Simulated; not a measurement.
Values are calculated unless marked as measured or tabulated.
All-electron atom: Sg+ in [Rn] 5f14 6d3 7s1 7p1 (not the ground configuration).

Level of theory: Dirac Kohn-Sham, BLYP, spin-unpolarised, spherical densities, point nucleus; open shells fill j = l - 1/2 first (a radial shooting solver on a logarithmic mesh with Libxc functionals).

Energy parts (hartree):
total: -40829.5288
kinetic: 55858.2869
electron-nucleus: -110833.2297
Hartree: 14777.1449
exchange-correlation: -631.7309

Orbitals (lengths in bohr, moments of r in powers of bohr; r(90%) holds 90 % of the orbital's charge):
orbital  occ.  eigenvalue (hartree)      <r>  r(90%)  small-component weight
1s1/2       2             -6098.996  0.01081  0.0204                1.81e-01
2s1/2       2             -1207.137  0.04451  0.0715                4.39e-02
2p1/2       2             -1167.699  0.03519  0.0610                4.41e-02
2p3/2       4             -873.7710  0.04757  0.0775                3.45e-02
3s1/2       2             -318.1730   0.1172   0.174                1.53e-02
3p1/2       2             -300.5580   0.1092   0.167                1.53e-02
3p3/2       4             -230.3568   0.1313   0.197                1.25e-02
3d3/2       4             -204.7007   0.1122   0.175                1.24e-02
3d5/2       6             -191.9564   0.1184   0.183                1.17e-02
4s1/2       2             -87.98110   0.2521   0.361                5.86e-03
4p1/2       2             -79.79309   0.2487   0.361                5.75e-03
4p3/2       4             -60.24424   0.2898   0.418                4.66e-03
4d3/2       4             -47.98405   0.2821   0.417                4.44e-03
4d5/2       6             -44.66683   0.2934   0.432                4.20e-03
4f5/2       6             -28.52373   0.2738   0.418                3.85e-03
4f7/2       8             -27.57190   0.2791   0.426                3.76e-03
5s1/2       2             -21.58724   0.5053   0.712                2.13e-03
5p1/2       2             -18.10942   0.5177   0.735                2.02e-03
5p3/2       4             -12.77462   0.6018   0.854                1.58e-03
5d3/2       4              -7.85244   0.6470   0.936                1.35e-03
5d5/2       6              -7.08099   0.6742   0.976                1.26e-03
6s1/2       2              -3.66827    1.081    1.53                5.58e-04
6p1/2       2              -2.55235    1.181    1.69                4.64e-04
6p3/2       4              -1.62536    1.441    2.08                3.11e-04
5f5/2       6              -1.48538   0.8533    1.32                8.00e-04
5f7/2       8              -1.34951   0.8774    1.36                7.63e-04
7s1/2       1              -0.53603    2.785    4.02                8.12e-05
6d3/2       3              -0.48285    2.077    3.18                1.44e-04
6d5/2       0              -0.42440    2.229    3.43                1.24e-04
7p1/2       1              -0.33070    3.416    5.01                5.20e-05
7p3/2       0              -0.24588    4.185    6.10                3.49e-05

The highest occupied level is 7p1/2 at -8.999 eV. The configuration is held as typed, so some empty levels lie below it. The density falls to 0.001 e/bohr^3 at r = 4.63 bohr.

Time and hardware: the calculation behind this took 0.27 s of wall time on one thread (processor not recorded).
